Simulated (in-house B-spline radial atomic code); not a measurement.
Ionisation energies along the 70-electron series, configuration 1s2 2s2 2p6 3s2 3p6 3d10 4s2 4p6 4d10 4f14 5s2 5p6 5d3/2(2), as differences of self-consistent energies. Dirac energy differences include first-order Breit, QED and recoil terms. NIST's values go from ground level to ground level; the uncertainty of those that are theory runs from under 0.1 % in few-electron ions to several per cent in heavy many-electron ones. Computed with a B-spline radial code for spherical atoms: Dirac-Hartree-Fock, jj configuration that fills j = l - 1/2 first, finite nuclei.

For ions that NIST doesn't list, the configuration is carried over from the isoelectronic series.

A number in brackets counts the electrons of a j subshell.

```csv
ion,configuration after,ionisation energy (eV),IE/(q+1)² (eV),-ε less Coulomb ΔSCF (eV),Breit and QED recoil part (eV),tabulated value (eV),tabulated kind,computed minus tabulated (eV)
Pa21+,[Xe] 4f14 5d3/2(1),516.9,1.0679,0.60393,-0.28193,518,tabulated theory,-1.1
U22+,[Xe] 4f14 5d3/2(1),?,?,?,?,?,tabulated theory,?
Np23+,[Xe] 4f14 5d3/2(1),595.4,1.0336,0.61444,-0.34487,596,tabulated theory,-0.6
Pu24+,[Xe] 4f14 5d3/2(1),636.4,1.0183,0.61964,-0.37908,637,tabulated theory,-0.6
Am25+,[Xe] 4f14 5d3/2(1),678.7,1.0039,0.62479,-0.41514,680,tabulated theory,-1.3
Cm26+,[Xe] 4f14 5d3/2(1),722.1,0.99053,0.6299,-0.45308,723,tabulated theory,-0.9
Bk27+,[Xe] 4f14 5d3/2(1),766.7,0.97798,0.63497,-0.493,768,tabulated theory,-1.3
Cf28+,[Xe] 4f14 5d3/2(1),812.6,0.9662,0.64001,-0.53492,814,tabulated theory,-1.4
Es29+,[Xe] 4f14 5d3/2(1),859.6,0.95511,0.64501,-0.57887,861,tabulated theory,-1.4
Fm30+,[Xe] 4f14 5d3/2(1),907.8,0.94467,0.64997,-0.62492,909,tabulated theory,-1.2
Md31+,[Xe] 4f14 5d3/2(1),957.2,0.93481,0.6549,-0.67309,958,tabulated theory,-0.8
No32+,[Xe] 4f14 5d3/2(1),?,?,?,?,?,tabulated theory,?
Lr33+,[Xe] 4f14 5d3/2(1),1059.7,0.91667,0.66468,-0.77601,1061,tabulated theory,-1.3
Rf34+,[Xe] 4f14 5d3/2(1),1112.7,0.90832,0.66953,-0.83084,1114,tabulated theory,-1.3
Db35+,[Xe] 4f14 5d3/2(1),?,?,?,?,?,tabulated theory,?
Sg36+,[Xe] 4f14 5d3/2(1),1222.3,0.89284,0.67914,-0.94746,1223,tabulated theory,-0.7
Bh37+,[Xe] 4f14 5d3/2(1),1278.9,0.88567,0.68391,-1.0094,1280,tabulated theory,-1.1
Hs38+,[Xe] 4f14 5d3/2(1),1336.7,0.87884,0.68866,-1.0737,1338,tabulated theory,-1.3
Mt39+,[Xe] 4f14 5d3/2(1),1395.7,0.87234,0.69339,-1.1406,1397,tabulated theory,-1.3
Ds40+,[Xe] 4f14 5d3/2(1),1456.0,0.86613,0.6981,-1.21,1457,tabulated theory,-1.0
Rg41+,[Xe] 4f14 5d3/2(1),1517.4,0.8602,0.70279,-1.282,-,-,-
```

Problem. Fill in the row of U22+.

Solution. ionisation energy (eV): 555.5; IE/(q+1)² (eV): 1.0501; -ε less Coulomb ΔSCF (eV): 0.60921; Breit and QED recoil part (eV): -0.31253; tabulated value (eV): 557; computed minus tabulated (eV): -1.5.

Problem. Fill in the row of No32+.

Solution. ionisation energy (eV): 1007.9; IE/(q+1)² (eV): 0.92549; -ε less Coulomb ΔSCF (eV): 0.65981; Breit and QED recoil part (eV): -0.72344; tabulated value (eV): 1010; computed minus tabulated (eV): -2.1.

Problem. Fill in the row of Db35+.

Solution. ionisation energy (eV): 1166.9; IE/(q+1)² (eV): 0.90038; -ε less Coulomb ΔSCF (eV): 0.67435; Breit and QED recoil part (eV): -0.88797; tabulated value (eV): 1168; computed minus tabulated (eV): -1.1.

Time and hardware: 42 timed runs behind this needed 0.68 to 2.4 s of wall time each (median 1.1 s), on one thread (processor not recorded).
